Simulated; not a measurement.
Excited configurations of the francium ion Fr28+: one electron is placed in a higher orbital outside [Kr] 4d10 4f12. The ground configuration is [Kr] 4d10 4f13. All-electron calculation, scalar-relativistic Kohn-Sham, PBEsol, spin-polarised, spherical densities, finite nucleus; open shells are filled with parallel spins first (spin-orbit coupling, left out, can overturn this in heavy ions); Fermi nuclear charge, rms radius 5.6951 fm. Program: a radial shooting solver on a logarithmic mesh with Libxc functionals. Excitation = E - E(ground); binding = E(ion) - E, where the ion is the core of charge +29; n* = 29/sqrt(2 binding) in atomic units. These energies are relativistic, and a one-electron ion of charge +29 with no core already has n* below n in this formula (scalar-relativistic equation, point nucleus: 5p 4.988, 6d 5.994, 6f 5.996, 7s 6.980, 7d 6.993). The quantum defect is therefore taken as that value minus n*, so that it holds no relativistic shift of the bare ion.

\begin{tabular}{lrrrrr}
outer orbital & excitation (eV) & binding (eV) & quantum defect & eigenvalue (eV) & <r> (bohr) \\ \hline
5p & 204.89 & 814.56 & 1.240 & -800.14 & 0.7131 \\
6d & 573.30 & 446.15 & 0.930 & -439.01 & 1.245 \\
6f & 633.02 & 386.42 & 0.555 & -379.59 & 1.336 \\
7s & 649.49 & 369.95 & 1.418 & -364.39 & 1.614 \\
7d & 708.98 & 310.46 & 0.923 & -305.69 & 1.823 \\
\end{tabular}

The Delta-SCF ionisation energy is 1019.4 eV (NIST Atomic Spectra Database: 980 eV, theoretical). Self-interaction in the functional shifts the binding energies and quantum defects, so they are the method's values and not measured ones. Open shells are spherical and high-spin; term and fine-structure splittings are not resolved. Spin-orbit splitting is averaged out at the scalar-relativistic level.

Run times: 7 timed runs behind this took 0.21 to 0.23 s of wall time each (median 0.23 s), on one thread (processor not recorded).
